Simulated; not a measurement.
Bh2+, configuration [Rn] 5f14 6d3 7s1 6f1 (not the ground configuration).

All-electron calculation, Dirac Kohn-Sham, BLYP, spin-unpolarised, spherical densities, finite nucleus; open shells fill j = l - 1/2 first; Fermi nuclear charge, rms radius 5.97 fm (estimated from 0.836 A^(1/3) + 0.57 fm). Program: a radial shooting solver on a logarithmic mesh with Libxc functionals.

Energy parts (eV):
| part | energy |
|---|---|
| total | -1137239.14 |
| kinetic | 1547394.98 |
| electron-nucleus | -3076718.08 |
| Hartree | 409540.47 |
| exchange-correlation | -17456.51 |

Orbitals (lengths in bohr, moments of r in powers of bohr; r(90%) holds 90 % of the orbital's charge):
| orbital | occ. | eigenvalue (eV) | r(90%) |
|---|---|---|---|
| 1s1/2 | 2 | -169283.0 | 0.0202 |
| 2s1/2 | 2 | -33659.95 | 0.0706 |
| 2p1/2 | 2 | -32721.14 | 0.0600 |
| 2p3/2 | 4 | -24328.92 | 0.0767 |
| 3s1/2 | 2 | -8911.109 | 0.172 |
| 3p1/2 | 2 | -8459.380 | 0.164 |
| 3p3/2 | 4 | -6451.834 | 0.195 |
| 3d3/2 | 4 | -5742.854 | 0.173 |
| 3d5/2 | 6 | -5380.464 | 0.181 |
| 4s1/2 | 2 | -2488.455 | 0.357 |
| 4p1/2 | 2 | -2271.326 | 0.355 |
| 4p3/2 | 4 | -1710.173 | 0.412 |
| 4d3/2 | 4 | -1370.352 | 0.411 |
| 4d5/2 | 6 | -1275.474 | 0.426 |
| 4f5/2 | 6 | -828.2036 | 0.412 |
| 4f7/2 | 8 | -800.8539 | 0.419 |
| 5s1/2 | 2 | -627.5104 | 0.700 |
| 5p1/2 | 2 | -533.3341 | 0.721 |
| 5p3/2 | 4 | -378.9298 | 0.839 |
| 5d3/2 | 4 | -241.4846 | 0.917 |
| 5d5/2 | 6 | -219.1241 | 0.956 |
| 6s1/2 | 2 | -120.5141 | 1.49 |
| 6p1/2 | 2 | -89.3294 | 1.63 |
| 5f5/2 | 6 | -61.7006 | 1.26 |
| 6p3/2 | 4 | -61.2531 | 1.98 |
| 5f7/2 | 8 | -57.6037 | 1.29 |
| 6d3/2 | 3 | -27.0436 | 2.75 |
| 7s1/2 | 1 | -26.0820 | 3.56 |
| 6d5/2 | 0 | -24.8930 | 2.91 |
| 7p1/2 | 0 | -19.0902 | 4.18 |
| 7p3/2 | 0 | -15.2801 | 4.96 |
| 7d3/2 | 0 | -8.5185 | 7.20 |
| 7d5/2 | 0 | -8.2099 | 7.44 |
| 6f5/2 | 1 | -6.4283 | 7.51 |
| 6f7/2 | 0 | -6.3872 | 7.57 |

The highest occupied level is 6f5/2 at -6.428 eV. The configuration is held as typed, so some empty levels lie below it. The electron density at the nucleus is 2.245e+07 e/bohr^3. Summed over all electrons, <r^2> = 83.00 bohr^2, which gives a Langevin (diamagnetic) susceptibility term of -65.7 x 10^-6 cm^3/mol. The density falls to 0.001 e/bohr^3 at r = 4.58 bohr.

Run on one thread of a shared host, so times are rough (Arm Neoverse V2): 0.23 s of CPU time, 0.23 s wall, 15 iterations on 2338 mesh points.
